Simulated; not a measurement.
Lv I, configuration [Rn] 5f14 6d8 7s2 7p6 (a chosen configuration; the ground configuration is not known). All-electron calculation, scalar-relativistic Kohn-Sham, PBE, spin-polarised, spherical densities, finite nucleus; open shells are filled with parallel spins first (spin-orbit coupling, left out, can overturn this in heavy ions); Fermi nuclear charge, rms radius 6.12 fm (estimated from 0.836 A^(1/3) + 0.57 fm). Program: a radial shooting solver on a logarithmic mesh with Libxc functionals.

Local quantities along the radius. ELF = 1/(1 + alpha^2) is the electron localisation function; alpha = (tau - tau_W)/tau_unif compares the Pauli kinetic energy density with that of the uniform gas (summed over spins); r v_xc is r times the local exchange-correlation potential of spin up (hartree bohr); s = |grad rho|/(2 (3 pi^2)^(1/3) rho^(4/3)) is the reduced gradient. tau is taken from the large components.

r (bohr)	ELF	alpha	r v_xc	s
0.0005084	1.000	0.009818	-0.1763	1.286
0.0006946	1.000	0.01252	-0.1983	1.119
0.0009565	1.000	0.01668	-0.2261	0.9828
0.001307	0.999	0.02307	-0.2595	0.8835
0.0018	0.999	0.03413	-0.2999	0.8139
0.002458	0.997	0.05384	-0.3440	0.7762
0.003386	0.991	0.09469	-0.3909	0.7678
0.004625	0.967	0.1838	-0.4334	0.7861
0.00637	0.859	0.4050	-0.4680	0.8142
0.008702	0.563	0.8803	-0.4915	0.7834
0.01198	0.337	1.401	-0.5150	0.5761
0.01637	0.440	1.129	-0.6035	0.3315
0.02255	0.698	0.6572	-0.7582	0.3025
0.0308	0.744	0.5869	-0.8630	0.4132
0.04242	0.483	1.035	-0.8800	0.4768
0.05795	0.374	1.294	-0.9355	0.2553
0.0798	0.661	0.7159	-1.183	0.2310
0.109	0.579	0.8534	-1.237	0.4023
0.1501	0.359	1.335	-1.221	0.2305
0.2051	0.679	0.6879	-1.516	0.2360
0.2825	0.497	1.006	-1.408	0.4997
0.3859	0.383	1.268	-1.344	0.2229
0.5314	0.641	0.7490	-1.558	0.3238
0.726	0.462	1.080	-1.412	0.4646
0.9998	0.517	0.9656	-1.359	0.4787
1.366	0.459	1.085	-1.254	0.6091
1.881	0.442	1.124	-1.121	0.6154
2.57	0.639	0.7510	-1.043	0.7491
3.539	0.627	0.7711	-0.8503	1.291
4.835	0.301	1.525	-0.5770	2.676
6.658	0.029	5.836	-0.3827	7.302
9.096	0.000	45.72	-0.1484	27.79

On this mesh the ELF has minima near r = 0.012, 0.049, 0.15, 0.33, 0.85, 1.6 bohr, which separate the shells, and maxima near 0.026 (0.75), 0.093 (0.69), 0.21 (0.68), 0.53 (0.64), 1.2 (0.52), 3.0 (0.67).

Cost: the run behind this took 0.51 s (wall time) on one thread (processor not recorded).
